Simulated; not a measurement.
HTe, charge +1, singlet, geometry from GFN2-xTB (a state made from the parent by changing its charge) (core potentials on Te). Base run: PBE0/def2-SVP.

Input for the program:
Input:
```yaml
crystal:
  periodic: [false, false, false]
  atoms:
    - {symbol: Te, position_ang: [-0.00000000, -0.00000000, -0.03170929]}
    - {symbol: H, position_ang: [0.00000000, 0.00000000, 1.64888305]}
basis:
  gaussian:
    orbitals: def2-SVP
hamiltonian:
  xc: pbe0
total_charge: 1
```

Variants of this job, named by their change:

```
change                                                        ΔE vs base (eV)
------------------------------------------------------------  ---------------
base                                                                     0.00
occupation = up:A1:6 A2:2 B1:2 B2:2 down:A1:6 A2:2 B1:2 B2:2            28.32
occupation = up:A1:6 A2:1 B1:2 B2:3 down:A1:6 A2:1 B1:2 B2:3             0.00
occupation = up:A1:5 A2:1 B1:3 B2:3 down:A1:5 A2:1 B1:3 B2:3             8.53
occupation = up:A1:7 A2:1 B1:1 B2:3 down:A1:7 A2:1 B1:1 B2:3           105.66
occupation = up:A1:6 B1:2 B2:4 down:A1:6 B1:2 B2:4                     120.08
symmetry_tolerance_ang = 0.01                                            0.00
```
